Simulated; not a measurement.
C2H6Al2Cl4, singlet, geometry from GFN2-xTB (such geometries of metal compounds can be far from the true shape), with bond 13-2 at 1.25 times its length; the program with HF/STO-3G.

Here is a job for the program.
Input:
```yaml
crystal:
  periodic: [false, false, false]
  atoms:
    - {symbol: Al, position_ang: [1.28354974, -0.00405151, -0.04293520]}
    - {symbol: Al, position_ang: [-1.28327650, 0.00430630, -0.05042458]}
    - {symbol: C, position_ang: [0.00687997, 1.75758629, -0.39657645]}
    - {symbol: H, position_ang: [0.87197614, 2.30426671, 0.01970951]}
    - {symbol: H, position_ang: [-0.85705231, 2.30989658, 0.01466463]}
    - {symbol: H, position_ang: [0.01070645, 1.96950739, -1.47152813]}
    - {symbol: Cl, position_ang: [1.90567531, -0.01135752, 1.88696771]}
    - {symbol: Cl, position_ang: [2.56716234, -0.00392659, -1.61095405]}
    - {symbol: C, position_ang: [-0.00453054, -1.75539543, -0.40619720]}
    - {symbol: H, position_ang: [-0.87203976, -2.30432603, 0.00202799]}
    - {symbol: H, position_ang: [0.85698869, -2.30995590, 0.00707288]}
    - {symbol: H, position_ang: [-0.00206167, -1.96144605, -1.48229355]}
    - {symbol: Cl, position_ang: [-2.07504041, 0.00028396, 2.35737487]}
    - {symbol: Cl, position_ang: [-2.55768920, 0.01276038, -1.62590713]}
basis:
  gaussian:
    orbitals: STO-3G
hamiltonian:
  xc: hf
scf: {lower_state_search: off}
magnetization: {spin_polarized: true}
```

Problem. What does the program print? Leave out banner, timings and long lists.

Solution. 
```
Functional definition: HF
these checks for a lower state are left out or cut short: stability, starts, cluster_reference, orbital_swaps, neighbouring_geometries, increment
809 factors; integrals over basis functions are off by at most 7.9e-5 eV
mean field evaluation 1: about -64620.7013 eV, gradient 2.3e1 eV
mean field evaluation 2: about -64620.8100 eV, gradient 2.3e1 eV
mean field evaluation 4: about -64626.0749 eV, gradient 1.1e0 eV
mean field evaluation 8: about -64626.0897 eV, gradient 3.6e-6 eV
mean field -64626.08971487 eV, -2374.9649918844 hartree, gradient 1.0e-6 eV, S^2 0.000000; 0 other end points of the search recorded, 0 dependent functions left out
reference -64626.08971487 eV, -2374.9649918844 hartree; 56, 56 occupied and 14, 14 virtual orbitals, 809 factors
Total energy: -64626.08971487 eV, -2374.9649918844 hartree
Checks for a lower state left out: stability, starts, cluster_reference, orbital_swaps, neighbouring_geometries, increment
```
